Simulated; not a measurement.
Values are calculated unless marked as measured or tabulated.
Species: the protactinium ion Pa+. Configuration: [Rn] 5f2 7s2 (the NIST ground configuration).

Code: a radial shooting solver on a logarithmic mesh with Libxc functionals. Model: scalar-relativistic Kohn-Sham, r2SCAN, spin-unpolarised, spherical densities, finite nucleus; meta-GGA in the generalised Kohn-Sham scheme; Fermi nuclear charge, rms radius 5.6995 fm.

Energy parts (hartree):
| part | energy |
|---|---|
| total | -27193.5986 |
| kinetic | 31801.9188 |
| electron-nucleus | -68652.8622 |
| Hartree | 10120.0633 |
| exchange-correlation | -462.7185 |

Orbitals (lengths in bohr, moments of r in powers of bohr; <r^-3> diverges for s and p1/2; r(max) is where P^2 peaks):
orbital  occ.  eigenvalue (hartree)      <r>    r(max)  <r^-3>
1s          2             -4153.583  0.01388  0.008288       -
2s          2             -774.9444  0.05826   0.04911       -
2p          6             -646.5216  0.05413   0.04184   45370
3s          2             -195.6453   0.1502    0.1388       -
3p          6             -159.7576   0.1542    0.1413   10980
3d         10             -127.9342   0.1403    0.1156    1229
4s          2             -49.99434   0.3258    0.3096       -
4p          6             -38.22168   0.3502    0.3301    2866
4d         10             -26.10213   0.3641    0.3335   292.0
4f         14             -13.21102   0.3624    0.2915   64.63
5s          2             -11.25211   0.6840    0.6474       -
5p          6              -7.64852   0.7689    0.7179   658.7
5d         10              -3.75915   0.9073    0.8144   54.47
6s          2              -1.98812    1.515     1.389       -
6p          6              -1.11508    1.850     1.650   107.5
7s          2              -0.35887    3.805     3.424       -
5f          2              -0.33862    1.549     1.109   4.833

The highest occupied level is 5f at -9.214 eV. The electron density at the nucleus is 6.296e+06 e/bohr^3 (large components only). For comparison, the ionisation energy in NIST's Atomic Spectra Database is 11.9 eV (semi-empirical). In exact Kohn-Sham theory the highest level is minus the ionisation energy, but local and semilocal functionals leave it too shallow, through self-interaction and a potential that decays too fast; potentials with the right tail come closer. Summed over all electrons, <r^2> = 86.09 bohr^2, which gives a Langevin (diamagnetic) susceptibility term of -68.2 x 10^-6 cm^3/mol.

Beside tabulated values, note that spin-unpolarised runs miss the spin-polarisation part of the exchange energy of open shells, and scalar-relativistic runs lack spin-orbit coupling.

The calculation behind this needed 0.15 s of wall time on one thread (processor not recorded).
